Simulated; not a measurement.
Ionisation ladder of berkelium, from Bk I to Bk IV. Each ion is in the ground configuration listed by NIST, and IE = E(next ion) - E(this ion). Calculated with a radial shooting solver on a logarithmic mesh with Libxc functionals: scalar-relativistic Kohn-Sham, BLYP, spin-polarised, spherical densities, finite nucleus; open shells are filled with parallel spins first (spin-orbit coupling, left out, can overturn this in heavy ions); Fermi nuclear charge, rms radius 5.82 fm (estimated from 0.836 A^(1/3) + 0.57 fm).

| species | configuration | E (hartree) | IE, Delta-SCF (eV) | -e(HOMO) (eV) | HOMO | <r> HOMO (bohr) | IE, NIST (eV) | kind | error (eV) |
|---|---|---|---|---|---|---|---|---|---|
| Bk I | [Rn] 5f9 7s2 | -32049.5723 | 6.221 | 1.798 | 5f down | 1.30 | 6.198 | exp. | +0.023 |
| Bk II | [Rn] 5f9 7s1 | -32049.3437 | 12.512 | 8.242 | 5f down | 1.27 | 11.9 | semi-emp. | +0.612 |
| Bk III | [Rn] 5f9 | -32048.8839 | 22.590 | 15.861 | 5f down | 1.25 | 21.6 | semi-emp. | +0.990 |
| Bk IV | [Rn] 5f8 | -32048.0537 | 37.053 | 29.522 | 5f down | 1.18 | 36.0 | semi-emp. | +1.053 |

Reference values: NIST Atomic Spectra Database (exp. = measured, semi-emp. = semi-empirical, theory = theoretical value adopted there). The ionisation energy per charge of the ion left behind rises most, in proportion, at Bk IV ([Rn] 5f8), from 7.530 to 9.263 eV. Against the entries that are not theoretical the mean signed error is +3.3 % and the largest +5.1 %. Open shells are spherical and high-spin; term and fine-structure splittings are not resolved. Spin-orbit splitting is averaged out at the scalar-relativistic level.

Time and hardware: 5 timed runs behind this needed 0.32 to 3 s of wall time each (median 0.35 s), on one thread (processor not recorded).
